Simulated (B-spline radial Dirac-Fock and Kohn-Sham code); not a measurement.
## X-ray scattering factor of Np⁸⁷⁺

System: Np⁸⁷⁺, 1s2 2s2 2p2.

Model: relativistic Hartree-Fock (Dirac-Fock) wave functions, averaged over the configuration. Program: a radial B-spline solver. f₀ is the Fourier transform of the spherical electron density, S the Waller-Hartree incoherent function, and s = sin θ/λ. The electron scattering factor follows from the Mott-Bethe formula f_e = 0.023934 Å⁻¹·(Z − f₀)/s².

```tsv
s (Å⁻¹)	f₀	S	f_e (Å)
0	6.000	0.000	–
0.05	6.000	0.000	832.906
0.06	6.000	0.001	578.407
0.08	5.999	0.001	325.355
0.1	5.999	0.001	208.228
0.13	5.998	0.003	123.213
0.16	5.997	0.004	81.341
0.21	5.996	0.007	47.219
0.26	5.993	0.010	30.805
0.33	5.989	0.016	19.123
0.42	5.982	0.026	11.807
0.53	5.972	0.042	7.415
0.68	5.954	0.069	4.506
0.86	5.926	0.109	2.818
1.1	5.880	0.177	1.723
1.39	5.810	0.278	1.080
1.77	5.697	0.441	0.667
2.25	5.522	0.687	0.414
2.85	5.262	1.041	0.259
3.62	4.880	1.536	0.161
4.6	4.354	2.168	0.100
5.85	3.691	2.883	0.062
7.43	2.961	3.565	0.039
```

f₀ starts at the number of electrons, 6, and has fallen to half at s ≈ 7.35 Å⁻¹. The sum of ⟨r²⟩ over the electrons is 0.01368 bohr². For an ion f_e diverges as s goes to zero, because of the net charge.

Values without a named source are computed, but for edge energies of neutral atoms, which are taken from tables.
